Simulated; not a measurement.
An input meant for the cluster TiSe2⁺ (charge 1, doublet).

A further run on the cluster TiSe2⁺ (the lowest doublet isomer of a short search).

```yaml
crystal:
  periodic: [false, false, false]
  atoms:
    - {symbol: Ti, position_ang: [0.227273, -0.436860, -0.916873]}
    - {symbol: Se, position_ang: [-1.555137, 0.550152, -0.056720]}
    - {symbol: Se, position_ang: [1.327854, -0.113292, 0.973593]}
basis:
  gaussian: {orbitals: pcseg-2}
total_charge: 1
magnetization: {spin_polarized: true, initial_magnetization: 1}
hamiltonian: {xc: {name: HF}}
correlation: {active_space: {window: {electrons: 2, orbitals: 1}}}
scf: {omitted_lower_state_checks: [starts]}
```

```sh
$ dft run in.yaml --threads 4 --pin off --events-out ev --progress --plain --max-ram 3916MiB
```

Shortened log:

```
Error: invalid value for `correlation.active_space`: it starts from restricted Hartree–Fock orbitals; set hamiltonian.xc: hf without magnetization.spin_polarized
```

Run time: the run behind this (3 atoms in its input) lasted 0.05 s of wall time on 4 threads of Arm Neoverse V1. The host was shared with other jobs. The program was a development build.
